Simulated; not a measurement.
Mt I, configuration [Rn] 5f14 6d7 7s1 7p1 (a chosen configuration; the ground configuration is not known).

All-electron calculation, Dirac Kohn-Sham, PBE, spin-unpolarised, spherical densities, point nucleus; open shells fill j = l - 1/2 first. Program: a radial shooting solver on a logarithmic mesh with Libxc functionals.

Energy parts (eV):
part                       energy
total                 -1199141.36
kinetic                1693724.32
electron-nucleus      -3305698.91
Hartree                 430988.95
exchange-correlation    -18155.71

Orbitals (lengths in bohr, moments of r in powers of bohr; r(max) is where P^2 peaks):
| orbital | occ. | eigenvalue (eV) | r(max) | <r^4> | small-component weight |
|---|---|---|---|---|---|
| 1s1/2 | 2 | -178936.8 | 0.005604 | 7.271e-08 | 1.95e-01 |
| 2s1/2 | 2 | -35876.23 | 0.03629 | 8.913e-06 | 4.76e-02 |
| 2p1/2 | 2 | -34717.80 | 0.02420 | 4.789e-06 | 4.77e-02 |
| 2p3/2 | 4 | -25380.35 | 0.03572 | 0.00001329 | 3.67e-02 |
| 3s1/2 | 2 | -9526.092 | 0.1042 | 0.0003210 | 1.66e-02 |
| 3p1/2 | 2 | -9012.621 | 0.09537 | 0.0002637 | 1.66e-02 |
| 3p3/2 | 4 | -6767.916 | 0.1178 | 0.0005506 | 1.33e-02 |
| 3d3/2 | 4 | -6037.298 | 0.08924 | 0.0003333 | 1.32e-02 |
| 3d5/2 | 6 | -5642.728 | 0.09477 | 0.0004028 | 1.25e-02 |
| 4s1/2 | 2 | -2672.512 | 0.2310 | 0.006083 | 6.42e-03 |
| 4p1/2 | 2 | -2432.971 | 0.2260 | 0.005960 | 6.30e-03 |
| 4p3/2 | 4 | -1800.677 | 0.2673 | 0.01126 | 5.04e-03 |
| 4d3/2 | 4 | -1448.458 | 0.2534 | 0.01079 | 4.81e-03 |
| 4d5/2 | 6 | -1343.984 | 0.2641 | 0.01260 | 4.55e-03 |
| 4f5/2 | 6 | -880.9204 | 0.2169 | 0.01060 | 4.19e-03 |
| 4f7/2 | 8 | -850.5519 | 0.2214 | 0.01140 | 4.08e-03 |
| 5s1/2 | 2 | -669.5491 | 0.4625 | 0.09080 | 2.38e-03 |
| 5p1/2 | 2 | -566.3575 | 0.4690 | 0.1014 | 2.26e-03 |
| 5p3/2 | 4 | -389.8070 | 0.5477 | 0.1921 | 1.75e-03 |
| 5d3/2 | 4 | -245.3223 | 0.5691 | 0.2640 | 1.51e-03 |
| 5d5/2 | 6 | -220.0977 | 0.5918 | 0.3128 | 1.41e-03 |
| 5f5/2 | 6 | -52.6153 | 0.6494 | 0.8355 | 9.67e-04 |
| 5f7/2 | 8 | -47.7099 | 0.6627 | 0.9340 | 9.26e-04 |
| 6s1/2 | 2 | -112.8913 | 0.9315 | 1.751 | 6.65e-04 |
| 6p1/2 | 2 | -78.0649 | 0.9879 | 2.490 | 5.66e-04 |
| 6p3/2 | 4 | -44.5092 | 1.190 | 5.860 | 3.76e-04 |
| 6d3/2 | 4 | -8.1078 | 1.485 | 31.84 | 1.87e-04 |
| 6d5/2 | 3 | -5.8865 | 1.585 | 48.77 | 1.56e-04 |
| 7s1/2 | 1 | -8.9465 | 2.258 | 101.5 | 8.95e-05 |
| 7p1/2 | 1 | -3.0864 | 2.795 | 391.8 | 4.71e-05 |
| 7p3/2 | 0 | -1.2063 | 3.876 | 1801 | 2.07e-05 |

The highest occupied level is 7p1/2 at -3.086 eV. The density falls to 0.001 e/bohr^3 at r = 4.71 bohr. Summed over all electrons, <r^2> = 87.09 bohr^2, which gives a Langevin (diamagnetic) susceptibility term of -69 x 10^-6 cm^3/mol.

Run time: the calculation behind this took 0.28 s on one thread (processor not recorded).
